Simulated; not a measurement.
Q: The mean radii <r> (bohr) of the occupied orbitals of an atom or ion are listed with their occupations. All-electron calculation, scalar-relativistic Kohn-Sham, PBE, spin-unpolarised, spherical densities, point nucleus. Program: a radial shooting solver on a logarithmic mesh with Libxc functionals.

| orbital | occ. | <r> |
|---|---|---|
| 1s | 2 | 0.01363 |
| 2s | 2 | 0.05727 |
| 2p | 6 | 0.05340 |
| 3s | 2 | 0.1478 |
| 3p | 6 | 0.1521 |
| 3d | 10 | 0.1383 |
| 4s | 2 | 0.3200 |
| 4p | 6 | 0.3448 |
| 4d | 10 | 0.3578 |
| 4f | 14 | 0.3541 |
| 5s | 2 | 0.6641 |
| 5p | 6 | 0.7449 |
| 5d | 10 | 0.8617 |
| 6s | 2 | 1.347 |
| 6p | 3 | 1.544 |

Name the element and its charge.

A: Z = 92, uranium, charge +9: U9+ in [Hg] 6p3. The 1s radius gives Z: for a bare nucleus <r> = (2 gamma + 1)/(2Z) with gamma = sqrt(1 - (Z/c)^2), 0.01349 bohr for Z = 92, and screening makes it slightly larger (0.01363 here). The occupations add up to 83, and the charge is Z minus that.

Time and hardware: the run behind this took 0.18 s on one thread (processor not recorded).
